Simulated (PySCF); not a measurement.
Isomers of C4H13GeN. Level of theory: PBE0-D3(BJ)/def2-SVP geometry optimisation, gas phase in PySCF 2.14.0. Energies are electronic, without zero-point or thermal terms, for one conformer each. No frequencies were run at this level. Point groups hold within 0.08 Å.

Question: Order them by energy at this level, lowest first, and give relative energies in kJ/mol.
A. GeH2Me(NHiPr), `[CH3][GeH2][NH]C(C)C`
B. GeH3(NHtBu) (`C(C)(C)([NH][GeH3])C`)
C. GeH3(NEt2) (`C([N](CC)[GeH3])C`)

Answer: A (0.0), B (16.3), C (53.8).

| SMILES | E (Eh) | E rel (kJ/mol) | dipole (D) | point group | A, B, C (MHz) |
| --- | --- | --- | --- | --- | --- |
| [H][Ge]([H])([CH3])[NH]C(C)C | -2291.08723 | 0.0 | 0.91 | C1 | 4782, 1221, 1130 |
| [H][Ge]([H])([H])[NH]C(C)(C)C | -2291.08101 | 16.3 | 0.89 | C1 | 4288, 1152, 1151 |
| [H][Ge]([H])([H])[N](CC)CC | -2291.06675 | 53.8 | 0.57 | C1 | 2529, 1575, 1080 |

Question: How do the relative energies change in single points at B3LYP/pcSseg-1 (pcSseg-2 on Ge) (no added dispersion term) on the same geometries?

Answer: 
| SMILES | PBE0-D3(BJ)/def2-SVP (kJ/mol) | B3LYP/pcSseg-1 (pcSseg-2 on Ge) (kJ/mol) | shift |
| --- | --- | --- | --- |
| [H][Ge]([H])([CH3])[NH]C(C)C | 0.0 | 0.0 | 0.0 |
| [H][Ge]([H])([H])[NH]C(C)(C)C | 16.3 | 25.1 | +8.8 |
| [H][Ge]([H])([H])[N](CC)CC | 53.8 | 59.7 | +5.9 |

Each column counts from its own lowest isomer. The order is unchanged; the largest shift is 8.8 kJ/mol.

Question: As an exercise, what shares would exp(−E/RT) give at 500 K from these electronic energies alone (no entropy, no degeneracies)?

Answer: RT = 4.157 kJ/mol: [H][Ge]([H])([CH3])[NH]C(C)C 98.1 %, [H][Ge]([H])([H])[NH]C(C)(C)C 1.9 %, [H][Ge]([H])([H])[N](CC)CC under 0.1 %.

Wall-clock times with 19 atoms in the input: B3LYP/pcSseg-1 Ge:pcSseg-2 NMR shielding (3 runs), 31 to 99 s each; PBE0-D3(BJ)/def2-SVP geometry optimisation (3 runs), 69 s to 4.2 min each. They ran on one thread of Arm Neoverse V1 or Intel Xeon at 2.5 GHz. This isn't a like-for-like benchmark. The hosts were shared, so the times are rough.
